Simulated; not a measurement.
The numbers below are computed, except where a source is named.
Problem. All-electron atom: neutral darmstadtium in [Rn] 5f14 6d9 7s1 (a chosen configuration; the ground configuration is not known). Code: a radial shooting solver on a logarithmic mesh with Libxc functionals. Model: scalar-relativistic Kohn-Sham, BLYP, spin-polarised, spherical densities, finite nucleus; open shells are filled with parallel spins first (spin-orbit coupling, left out, can overturn this in heavy ions); Fermi nuclear charge, rms radius 6.05 fm (estimated from 0.836 A^(1/3) + 0.57 fm). Some entries of the table are withheld. Estimate them.

| orbital | occ. | eigenvalue (hartree) | <r^2> (bohr^2) |
|---|---|---|---|
| 1s up | 1 | -6722.594 | 0.0001500 |
| 1s down | 1 | -6722.594 | 0.0001500 |
| 2s up | 1 | -1356.085 | 0.002185 |
| 2s down | 1 | -1356.084 | 0.002185 |
| 2p up | 3 | -1032.322 | 0.002232 |
| 2p down | 3 | -1032.321 | 0.002232 |
| 3s up | 1 | -361.3417 | 0.01418 |
| 3s down | 1 | -361.3410 | 0.01418 |
| 3p up | 3 | -274.7200 | 0.01679 |
| 3p down | 3 | -274.7193 | 0.01679 |
| 3d up | 5 | -219.9903 | 0.01431 |
| 3d down | 5 | -219.9893 | 0.01431 |
| 4s up | 1 | -101.8692 | 0.06346 |
| 4s down | 1 | -101.8680 | 0.06346 |
| 4p up | 3 | -73.81848 | 0.07955 |
| 4p down | 3 | -73.81726 | 0.07954 |
| 4d up | 5 | -52.98492 | 0.08580 |
| 4d down | 5 | -52.98350 | 0.08580 |
| 4f up | 7 | -33.34174 | 0.07803 |
| 4f down | 7 | -33.34039 | 0.07803 |
| 5s up | 1 | -25.70746 | 0.2468 |
| 5s down | 1 | -25.70474 | 0.2468 |
| 5p up | 3 | -16.42634 | 0.3293 |
| 5p down | 3 | -16.42378 | 0.3293 |
| 5d up | 5 | -8.91783 | 0.4265 |
| 5d down | 5 | -8.91504 | 0.4264 |
| 6s up | 1 | -4.33855 | 1.060 |
| 6s down | 1 | -4.32926 | 1.057 |
| 5f up | 7 | -2.04053 | 0.6620 |
| 5f down | 7 | -2.03561 | 0.6601 |
| 6p up | 3 | -1.93935 | 1.700 |
| 6p down | 3 | -1.92156 | 1.691 |
| 7s up | 1 | -0.30360 | (1) |
| 7s down | 0 | -0.27322 | (2) |
| 6d up | 5 | (3) | 4.507 |
| 6d down | 4 | (4) | 4.587 |

Solution. 
(1) 7s up <r^2> (bohr^2): 7.967
(2) 7s down <r^2> (bohr^2): 8.294
(3) 6d up eigenvalue (hartree): -0.21829
(4) 6d down eigenvalue (hartree): -0.18876

The calculation behind this needed 0.39 s of wall time on one thread of AMD EPYC 7R43. The host was shared with other jobs.
